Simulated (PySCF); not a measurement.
Field gradients from PBE0/pcSseg-1 densities (PySCF, non-relativistic) at GFN2-xTB geometries, isolated species, one conformer each; χzz is the principal value of largest magnitude, with Q(14N) = 0.02044 b, Q(35Cl) = −0.0817 b, Q(17O) = −0.0256 b. Where η is near 1, a small change in the tensor can flip the sign of χzz. GFN2-xTB bond lengths can be off by several hundredths of an ångström, more for odd bonds, and the gradients follow them. The small basis limits the accuracy of the gradients.

Question: These 14N couplings (χzz in MHz, η) are listed in rising order: (-6.272, 0.15); (-5.400, 0.00); (-4.506, 0.10); (-2.832, 0.17); (-2.141, 0.61); (-1.991, 0.73). Assign them to: the pyrrole-type nitrogen of `Cc1cpc[nH]1`; N4 (pyridine-type nitrogen) in `[CH2:1]=[CH:2][c:3]1[n:4][cH:5][cH:6][n:7]1[SiH2:8][Cl:9]`; N8 (pyrrole-type nitrogen) in `[CH2:1]=[CH:2][c:3]1[c:4]([Cl:5])[n:6][cH:7][n:8]1[SiH3:9]`; N5 (pyridine-type nitrogen) in `[CH3:1][c:2]1[cH:3][n:4][n:5][c:6]([SiH3:7])[c:8]1[Cl:9]`; N6 (pyrrole-type nitrogen) in `[CH2:1]=[N:2][c:3]1[cH:4][cH:5][n:6]([SiH2:7][Cl:8])[cH:9]1`; the cyano nitrogen of `CC#C[Si]1(C#N)[SiH2]C[SiH2]1`.

Answer: -6.272 MHz, η 0.15: N5 (pyridine-type nitrogen) in `[CH3:1][c:2]1[cH:3][n:4][n:5][c:6]([SiH3:7])[c:8]1[Cl:9]`; -5.400 MHz, η 0.00: the cyano nitrogen of `CC#C[Si]1(C#N)[SiH2]C[SiH2]1`; -4.506 MHz, η 0.10: N4 (pyridine-type nitrogen) in `[CH2:1]=[CH:2][c:3]1[n:4][cH:5][cH:6][n:7]1[SiH2:8][Cl:9]`; -2.832 MHz, η 0.17: the pyrrole-type nitrogen of `Cc1cpc[nH]1`; -2.141 MHz, η 0.61: N6 (pyrrole-type nitrogen) in `[CH2:1]=[N:2][c:3]1[cH:4][cH:5][n:6]([SiH2:7][Cl:8])[cH:9]1`; -1.991 MHz, η 0.73: N8 (pyrrole-type nitrogen) in `[CH2:1]=[CH:2][c:3]1[c:4]([Cl:5])[n:6][cH:7][n:8]1[SiH3:9]`.

Question: These 35Cl couplings (χzz in MHz, η) are listed in rising order: (-75.24, 0.10); (-68.84, 0.05); (-65.18, 0.34); (-40.12, 0.04); (-37.86, 0.06). Assign them to: the silicon-bound chlorine of `CCO[C@@H]1COC[Si@@H](Cl)O1`; the silicon-bound chlorine of `N#CCC[Si@@H](Cl)CC#N`; the aryl chlorine of `C=Cc1c(Cl)ncn1[SiH3]`; the chlorine bonded to C of `C/C=C(\F)C(=O)Cl`; the chlorine bonded to S of `O=S(=O)(Cl)C1CC1`.

Answer: -75.24 MHz, η 0.10: the aryl chlorine of `C=Cc1c(Cl)ncn1[SiH3]`; -68.84 MHz, η 0.05: the chlorine bonded to S of `O=S(=O)(Cl)C1CC1`; -65.18 MHz, η 0.34: the chlorine bonded to C of `C/C=C(\F)C(=O)Cl`; -40.12 MHz, η 0.04: the silicon-bound chlorine of `N#CCC[Si@@H](Cl)CC#N`; -37.86 MHz, η 0.06: the silicon-bound chlorine of `CCO[C@@H]1COC[Si@@H](Cl)O1`.

Question: Rank these 17O sites by the size of the quadrupole coupling, smallest first.
A. The sulfonyl oxygen of `C=C(C)S(=O)(=O)Cl`
B. O3 (ether oxygen) in `[CH3:1][CH2:2][O:3][C@@H:4]1[CH2:5][O:6][CH2:7][Si@@H:8]([Cl:9])[O:10]1`
C. O4 (carbonyl oxygen) in `[CH3:1][O:2][C:3](=[O:4])[Si@@H:5]([Cl:6])[C@@H:7]([CH3:8])[O:9][CH3:10]`
D. The ether oxygen of `[H]/N=C/C(C)(C)[SiH2]COC`

Answer: A (7.815 MHz), C (9.517 MHz), B (11.62 MHz), D (12.42 MHz).

All sites together:

| nucleus | site | Vzz (au) | η | χzz (MHz) |
| --- | --- | --- | --- | --- |
| 14N | the pyrrole-type nitrogen of Cc1cpc[nH]1 | -0.590 | 0.17 | -2.832 |
| 14N | N4 (pyridine-type nitrogen) in [CH2:1]=[CH:2][c:3]1[n:4][cH:5][cH:6][n:7]1[SiH2:8][Cl:9] | -0.938 | 0.10 | -4.506 |
| 14N | N8 (pyrrole-type nitrogen) in [CH2:1]=[CH:2][c:3]1[c:4]([Cl:5])[n:6][cH:7][n:8]1[SiH3:9] | -0.415 | 0.73 | -1.991 |
| 14N | N5 (pyridine-type nitrogen) in [CH3:1][c:2]1[cH:3][n:4][n:5][c:6]([SiH3:7])[c:8]1[Cl:9] | -1.306 | 0.15 | -6.272 |
| 14N | N6 (pyrrole-type nitrogen) in [CH2:1]=[N:2][c:3]1[cH:4][cH:5][n:6]([SiH2:7][Cl:8])[cH:9]1 | -0.446 | 0.61 | -2.141 |
| 14N | the cyano nitrogen of CC#C[Si]1(C#N)[SiH2]C[SiH2]1 | -1.124 | 0.00 | -5.400 |
| 35Cl | the silicon-bound chlorine of CCO[C@@H]1COC[Si@@H](Cl)O1 | 1.972 | 0.06 | -37.86 |
| 35Cl | the silicon-bound chlorine of N#CCC[Si@@H](Cl)CC#N | 2.090 | 0.04 | -40.12 |
| 35Cl | the aryl chlorine of C=Cc1c(Cl)ncn1[SiH3] | 3.920 | 0.10 | -75.24 |
| 35Cl | the chlorine bonded to C of C/C=C(\F)C(=O)Cl | 3.395 | 0.34 | -65.18 |
| 35Cl | the chlorine bonded to S of O=S(=O)(Cl)C1CC1 | 3.586 | 0.05 | -68.84 |
| 17O | the ether oxygen of [H]/N=C/C(C)(C)[SiH2]COC | -2.066 | 0.98 | 12.42 |
| 17O | the sulfonyl oxygen of C=C(C)S(=O)(=O)Cl | 1.299 | 0.23 | -7.815 |
| 17O | O4 (carbonyl oxygen) in [CH3:1][O:2][C:3](=[O:4])[Si@@H:5]([Cl:6])[C@@H:7]([CH3:8])[O:9][CH3:10] | -1.582 | 0.28 | 9.517 |
| 17O | O3 (ether oxygen) in [CH3:1][CH2:2][O:3][C@@H:4]1[CH2:5][O:6][CH2:7][Si@@H:8]([Cl:9])[O:10]1 | 1.932 | 0.90 | -11.62 |

Timing: 13 timed runs behind this (PBE0/pcSseg-1 NMR shielding; inputs of 11 to 24 atoms) needed 12 to 95 s of wall time each (median 65 s), on one thread of various Arm Neoverse and Intel Xeon processors (where recorded). Some hosts were shared, so the times are rough.
